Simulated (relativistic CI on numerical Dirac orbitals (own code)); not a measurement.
## Ac⁵⁹⁺: q coefficients and field-shift factors

Computed by Dirac-Coulomb-Breit CI, KLI orbitals optimised for each configuration, derivatives by finite differences, unscaled Slater integrals, QED left out (own radial code, finite nucleus).

Configurations in the expansion (outside the closed core [Ar] 3d10): 4s2, 4s 4p, 4p2, 4s 4d, 4s 4f, 4d2, 4p 4d, 4f2. Levels of other configurations are missing.

With x = (α/α₀)² − 1 an excitation energy changes as ω = ω₀ + qx; K = 2q/ω₀ is the relative enhancement. Terms are leading LS components, so labels can repeat. The field-shift factor is F = δν/δ⟨r²⟩ for the transition from the lowest level.

Lowest level 4s2 1S_0.

```tsv
Level	ω₀ (cm⁻¹)	q (cm⁻¹)	K	F (GHz/fm²)
4s 4p 3P°_0	1008797	272500	0.54	-9580
4s 4p 3P°_1	1093295	292500	0.535	-9620
4p2 3P_0	2295936	586700	0.511	-19300
4s 4p 3P°_2	3165884	3.186e+06	2.01	-10700
4s 4p 1P°_1	3350565	3.182e+06	1.9	-10700
4p2 3P_1	4381063	3.481e+06	1.59	-20400
4p2 1D_2	4394145	3.472e+06	1.58	-20000
4s 4d 3D_1	4890602	3.294e+06	1.35	-10700
4s 4d 3D_2	4944890	3.321e+06	1.34	-11000
4s 4d 3D_3	5334456	3.759e+06	1.41	-10700
4s 4d 1D_2	5428381	3.778e+06	1.39	-11000
4p 4d 3F°_2	5949621	3.58e+06	1.2	-20400
4p 4d 3D°_1	6144934	3.599e+06	1.17	-20400
4p 4d 3P°_2	6500238	4.056e+06	1.25	-20400
4p 4d 3F°_3	6503593	4.06e+06	1.25	-20200
4p2 3P_2	6572425	6.357e+06	1.93	-21400
4p2 1S_0	6659372	6.381e+06	1.92	-21500
4s 4f 3F°_2	7112231	3.752e+06	1.06	-10600
4s 4f 3F°_3	7118683	3.782e+06	1.06	-10700
4s 4f 3F°_4	7233977	3.882e+06	1.07	-10600
4s 4f 1F°_3	7285651	3.916e+06	1.08	-10900
4p 4d 3D°_2	8188502	6.495e+06	1.59	-21500
4p 4d 3P°_0	8224328	6.495e+06	1.58	-21500
```

At this charge energies of transitions that change n are usually good to better than 1 %, and those within a shell (Δn = 0) to a few per cent.
